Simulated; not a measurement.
Reactions of C$_{2}$H$_{8}$OSSi (`OCSC[SiH3]`).

Gas-phase electronic energies from the program, PBE0-D4/def2-TZVP geometries. CCSD(T)/CBS is the MP2 limit (def2-TZVPP, def2-QZVPP) plus CCSD(T) − MP2 in def2-TZVPP, frozen cores. This one scheme is used for every species. Functionals use def2-TZVPP. B3LYP here is the variant with VWN-RPA as its local correlation; programs differ in this. For Se outer-core shells are correlated without core-valence functions, which leaves a few kJ/mol of doubt a bond. Scalar relativity is left out up to krypton. One conformer a species, not always the lowest.

```tsv
reaction	ωB97M-V (kJ/mol)	MP2/CBS(def2) (kJ/mol)	PBE0-D4 (kJ/mol)	B3LYP-D4 (kJ/mol)	CCSD(T)/CBS(def2) (kJ/mol)
`OCSC[SiH3]` + `OC(O)=[Se]` → `OC(=[Se])O[SiH3]` + `CSCO`	-87	-92	-80	-89	-90
`OCSC[SiH3]` + `N[SiH2][AlH2]` → `N[SiH]([AlH2])[SiH3]` + `CSCO`	-1	2	-15	-8	-4
`OCSC[SiH3]` + `C=N` → `C=NC[SiH3]` + `OCS`	30	33	28	26	31
`OCSC[SiH3]` + `[NH2][AlH2]` → `[NH2][AlH][CH2][SiH3]` + `OCS`	-48	-47	-47	-45	-48
`OCSC[SiH3]` + `[OH][Al]([SH])[SH]` → `[SiH3][O][Al]([SH])[SH]` + `CSCO`	-114	-115	-108	-119	-115
`OCSC[SiH3]` + `N[SiH2]O[SiH3]` → `[SiH3]N[SiH2]O[SiH3]` + `CSCO`	-60	-61	-57	-63	-61
`OCSC[SiH3]` + `C=C(F)S` → `F/C(S)=C\[SiH3]` + `CSCO`	-17	-17	-18	-18	-16
`OCSC[SiH3]` + `C[SiH](F)F` → `C[Si](F)(F)CO` + `[SiH3]CS`	-17	-8	-14	-15	-13
`OCSC[SiH3]` + `OCCO` → `OCCO[SiH3]` + `CSCO`	-93	-95	-85	-96	-94
`OCSC[SiH3]` + `NC=C=O` → `O=C=CNCO` + `[SiH3]CS`	25	28	26	25	25
```

Largest T1 diagnostic: 0.016, for `OC(=[Se])O[SiH3]`.

Wall times of runs on species here (5 to 14 atoms): PBE0-D4/def2-TZVPP single point (24 runs), 0.8 to 6.5 s each on 2 to 4 threads, plus one NVIDIA H100 GPU for one of the runs; PBE0-D4/def2-TZVP vibrational analysis (18 runs), 11 s to 3.3 min each on 2 to 4 threads. They ran on various AMD EPYC, Arm Neoverse and Intel Xeon processors (where recorded). Some hosts and some GPUs were shared, so the times are rough. The program was a development build.
